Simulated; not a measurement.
All-electron atom: Rn66+ in [Ar] 3d2. Calculated with a radial shooting solver on a logarithmic mesh with Libxc functionals: non-relativistic Kohn-Sham, LB94 model potential, spin-polarised, spherical densities, point nucleus; open shells are filled with parallel spins first (spin-orbit coupling, left out, can overturn this in heavy ions); relativity is left out, which matters for an element this heavy.

Radial electron density D(r) = 4 pi r^2 rho(r):

```
   r/bohr * D(r) (the largest magnitude, 143, reaches the edge; | marks zero)
  0.00156 |   *
 0.001731 |    *
 0.001936 |     *
 0.002148 |      *
 0.002403 |       *
 0.002688 |         *
 0.002982 |           *
 0.003336 |             *
 0.003731 |               *
  0.00414 |                  *
  0.00463 |                    *
 0.005138 |                       *
 0.005747 |                          *
 0.006428 |                             *
 0.007132 |                                *
 0.007978 |                                   *
 0.008852 |                                      *
 0.009901 |                                        *
  0.01107 |                                         *
  0.01229 |                                          *
  0.01374 |                                          *
  0.01537 |                                         *
  0.01706 |                                        *
  0.01908 |                                       *
  0.02117 |                                      *
  0.02368 |                                      *
  0.02649 |                                       *
  0.02939 |                                         *
  0.03287 |                                            *
  0.03677 |                                                *
   0.0408 |                                                   *
  0.04563 |                                                     *
  0.05063 |                                                      *
  0.05664 |                                                    *
  0.06335 |                                                *
  0.07029 |                                          *
  0.07862 |                                   *
  0.08724 |                              *
  0.09758 |                          *
   0.1091 |                          *
   0.1211 |                           *
   0.1355 |                             *
   0.1515 |                             *
   0.1681 |                           *
    0.188 |                      *
   0.2086 |                *
   0.2334 |          *
    0.261 |     *
   0.2896 |  *
    0.324 |*
   0.3624 *
   0.4021 *
   0.4497 *
    0.499 *
   0.5582 *
```

D(r) has 3 maxima, at r = 0.0131, 0.0494, 0.146 bohr, and minima at 0.0229, 0.107 bohr, inside which lie 1.95, 10.94 electrons.

The run behind this needed 0.12 s of wall time on one thread (processor not recorded).
